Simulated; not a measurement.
`C=COB(C)S` + H₂ → `C=COBC` + H₂S  (hydrogenolysis of a B–S bond)

Calculated with an electronic-structure code (gas phase, PBE0-D4/def2-TZVP geometries, no zero-point term in ΔE). CCSD(T)/CBS is the MP2 limit (def2-TZVPP, def2-QZVPP) plus CCSD(T) − MP2 in def2-TZVPP, frozen cores. This one scheme is used for every species. Functionals use def2-TZVPP. B3LYP here is the variant with VWN-RPA as its local correlation; programs differ in this. Each species was taken in one conformer, which may not be the lowest.

Is it downhill or uphill in electronic energy at CCSD(T)/CBS, and by how much? (Best estimate.)

The program gave: Uphill: ΔE = +14.3 kcal/mol.

What do these levels give: r2SCAN-D4, PBE0-D4, B3LYP-D4, ωB97M-V, PBE0, B3LYP, SCS-MP2/def2-TZVPP, HF/def2-QZVPP, MP2/def2-QZVPP, SCS-MP2/def2-QZVPP, HF/CBS(def2), CCSD/CBS(def2)? (An estimate is asked.)

Computed: r2SCAN-D4 16.5, PBE0-D4 15.4, B3LYP-D4 14.3, ωB97M-V 14.0, PBE0 14.3, B3LYP 12.3, SCS-MP2/def2-TZVPP 14.1, HF/def2-QZVPP 8.5, MP2/def2-QZVPP 16.2, SCS-MP2/def2-QZVPP 14.2, HF/CBS(def2) 8.5, CCSD/CBS(def2) 12.9 kcal/mol.

Largest T1 diagnostic among the species: 0.013.

The D4 term adds +2.1 kcal/mol with B3LYP and +1.2 kcal/mol with PBE0; it sums over pairs of atoms, weighted by their polarisabilities, and B3LYP, whose exchange is more repulsive, gets the larger term. In def2-TZVPP, CCSD(T) changes the Hartree–Fock value by +5.3 kcal/mol (the triples alone add +1.4 kcal/mol) and MP2 changes it by +7.4 kcal/mol.

Wall-clock times of runs on species here (2 to 13 atoms): B97M-V/def2-TZVPP single point (2 runs), 0.15 to 0.55 s each on 2 threads; CCSD(T)/def2-TZVPP single point (4 runs), 0.1 s to 6.3 min each on 2 to 4 threads. They ran on Arm Neoverse V1 or Intel Xeon Platinum 8375C (where recorded). Some hosts were shared with other jobs. The program was a development build.
